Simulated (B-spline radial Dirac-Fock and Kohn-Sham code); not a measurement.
Pa⁶⁺: non-radiative channels of the N5 vacancy

System: protactinium as Pa⁶⁺, [Xe] 4f14 5d10 6s2 6p5.

Calculated with a B-spline atomic structure program, using independent-particle radiative and Coulomb Auger rates from relativistic LDA hole-state orbitals, with Dirac-Fock energies. Kinetic energies are configuration averages from the vacuum level; the two-hole energies are estimated from single-hole states.

| transition | kinetic energy (eV) | width (meV) | share (%) |
| --- | --- | --- | --- |
| N5-N6O3 | – | 107 | 2.2 |
| N5-N7O3 | – | 793 | 16.0 |
| N5-O1O3 | – | 23.0 | 0.5 |
| N5-N6O4 | 141.2 | 50.5 | 1.0 |
| N5-N6O5 | 149.1 | 725 | 14.6 |
| N5-N7O4 | 150.9 | 757 | 15.2 |
| N5-N7O5 | 159.2 | 1380 | 27.7 |
| N5-O2O3 | – | 25.0 | 0.5 |
| N5-O1O4 | 199.5 | 19.8 | 0.4 |
| N5-O1O5 | 207.4 | 94.6 | 1.9 |
| N5-N6P1 | 208.0 | 16.0 | 0.3 |
| N5-N7P1 | 218.0 | 174 | 3.5 |
| N5-N7P2 | 241.2 | 135 | 2.7 |
| N5-N7P3 | 252.7 | 130 | 2.6 |
| N5-O2O5 | 272.1 | 79.6 | 1.6 |
| N5-O3O5 | – | 107 | 2.2 |
| N5-O4O5 | 423.1 | 106 | 2.1 |
| N5-O5O5 | 431.2 | 119 | 2.4 |
| N5-O5P3 | 521.9 | 19.0 | 0.4 |

A dash stands for an energy that rests on an unreliable hole state.

Coster-Kronig rates are the weakest part of this model and often come out 1.5 to 2.5 times too large. The listed channels hold 98 % of the non-radiative rate. Summed by principal shells, of 4.97 eV in all: NNO 76.7 %, NOO 12.4 %, NNP 9.6 %, NOP 1.3 %.
